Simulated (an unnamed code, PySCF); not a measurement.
Precursor series Ti CH3-Br. All species are isolated molecules in the gas phase. One relaxed conformer stands for each flexible species; it need not be the lowest.

Quantity: redistribution energy (mixed species minus the weighted end members), in kcal/mol. The restricted reference of [Ti(CH3)(Br)3] is unstable towards unrestricted orbitals.

Level 1: TPSSh-D3(BJ)/def2-TZVP // PBE-D3(BJ)/def2-SVP (PySCF)
Level 2: SVWN5/6-31G* (LANL2DZ on Ti) // PBE-D3(BJ)/def2-SVP (PySCF)
Level 3: frozen-core MP2/6-31G* (LANL2DZ on Ti) // PBE-D3(BJ)/def2-SVP (PySCF)
Level 4: HF/def2-TZVPP // PBE-D3(BJ)/def2-SVP (unnamed code)

```
species                                     level 2  level 3  level 4
------------------------------------------  -------  -------  -------
3 of 4 CH3 replaced by Br: [Ti(CH3)(Br)3]     -5.21    -1.50    -10.8
2 of 4 CH3 replaced by Br: [Ti(CH3)2(Br)2]    -6.45    -5.22    -12.6
1 of 4 CH3 replaced by Br: [Ti(CH3)3(Br)]     -4.31    -4.85    -8.73
```

Problem. What does level 1 give for each?

Solution. 
- 3 of 4 CH3 replaced by Br: [Ti(CH3)(Br)3]: -5.02
- 2 of 4 CH3 replaced by Br: [Ti(CH3)2(Br)2]: -6.17
- 1 of 4 CH3 replaced by Br: [Ti(CH3)3(Br)]: -4.18
